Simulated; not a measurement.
Basis-set extrapolation for CH$_{3}$BF$_{2}$O, SMILES `FBOCF` (PBE0-D4/def2-TZVP geometry, frozen core). Multiplicity 1, RHF reference.

```
                      def2-TZVPP   def2-QZVPP
                 HF  -338.293567  -338.309101
    MP2 correlation    -0.992972    -1.078014
CCSD(T) correlation    -1.044476      not run
```

Energies in hartree. Use E(X) = E(∞) + A·exp(−7.88·√X) for Hartree–Fock and E(X) = E(∞) + B·X^(−2.97) for correlation, with X = 3 and 4, and add CCSD(T) minus MP2 of the smaller set to the MP2 limit.

Q: What is the CCSD(T) energy at the basis-set limit?

A: HF limit: -338.309101 + (-0.015534) × 0.13774 = -338.31124. MP2 limit: -1.078014 + (-0.085042) × 0.74074 = -1.14101. Higher-order term: -1.044476 − (-0.992972) = -0.05150. Total: -339.50375 hartree, 435.1 kJ/mol below CCSD(T)/def2-TZVPP.

Wall-clock times of runs on this molecule (8 atoms): PBE0-D4/def2-TZVPP single point, 4.8 s; CCSD(T)/def2-TZVPP single point, 3.1 min. They ran on 2 threads of Arm Neoverse N1. The hosts were shared, and the program was a development build.
